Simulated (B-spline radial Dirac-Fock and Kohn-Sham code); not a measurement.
# Diagram lines of Md⁸⁸⁺

System: mendelevium as Md⁸⁸⁺, configuration [Ne] 3s2 3p1.

Input file task.json (cfg lists n, l and occupation; rrms is the nuclear radius in fm):

```json
{"items": [{
  "Z": 101,
  "q": 88,
  "cfg": [[1, 0, 2], [2, 0, 2], [2, 1, 6], [3, 0, 2], [3, 1, 1]],
  "A": 258,
  "rrms": 5.8921,
  "do": ["binding"]
}]}
```

Launch: `python xray_run.py task.json out`

These are calculated numbers from a B-spline atomic structure program; the model is relaxed Dirac-Fock hole states (ΔSCF) with Breit and QED corrections and a finite nucleus. A line energy is the difference of two single-hole energies; the list is a selection of electric-dipole transitions between resolved j subshells. Electron correlation is not included.

| line | energy (keV) | wavelength (Å) |
| --- | --- | --- |
| K-L3 | 124.736 | 0.099398 |
| K-L2 | 118.494 | 0.10463 |
| L2-M1 | 21.427 | 0.57864 |
| L3-M1 | 15.186 | 0.81646 |
